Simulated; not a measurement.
Calculated with an electronic-structure code (gas phase, PBE0-D4/def2-TZVP geometries, no zero-point term in ΔE). CCSD(T)/CBS is the MP2 limit (def2-TZVPP, def2-QZVPP) plus CCSD(T) − MP2 in def2-TZVPP, frozen cores. Functionals use def2-TZVPP. B3LYP here is the variant with VWN-RPA as its local correlation; programs differ in this. For As outer-core shells are correlated without core-valence functions, which leaves a few kJ/mol of doubt a bond. Scalar relativity is left out up to krypton. One conformer a species, not always the lowest.

Consider the redistribution: `NB(F)[SiH3]` + `C[SiH2][AsH]O` → `C[SiH2]B(N)F` + `O[AsH][SiH3]`.

| level | ΔE (kJ/mol) | difference from CCSD(T)/CBS |
| --- | --- | --- |
| PBE-D4 | 7.6 | 0.1 |
| B3LYP-D4 | 7.8 | 0.3 |
| ωB97M-V | 7.7 | 0.2 |
| PBE | 6.2 | -1.3 |
| r2SCAN | 7.3 | -0.2 |
| PBE0 | 6.3 | -1.2 |
| HF/def2-TZVPP | 4.7 | -2.8 |
| CCSD(T)/def2-TZVPP | 7.5 | 0.0 |
| MP2/def2-QZVPP | 8.3 | 0.8 |
| CCSD/CBS(def2) | 7.1 | -0.4 |
| CCSD(T)/CBS | 7.5 | 0 |

Largest T1 diagnostic among the species: 0.013.

CCSD(T)/CBS has its own doubt, a few kJ/mol and more with outer-core shells, so smaller differences from it don't rank the levels.

Wall times of runs on species here (8 to 12 atoms): PBE-D4/def2-TZVPP single point (4 runs), 1.9 to 2.8 s each; PBE0-D4/def2-TZVP vibrational analysis (3 runs), 89 s to 2 min each. They ran on 2 to 4 threads of various Arm Neoverse and Intel Xeon processors. The hosts were shared, so the times are rough. The program was a development build.
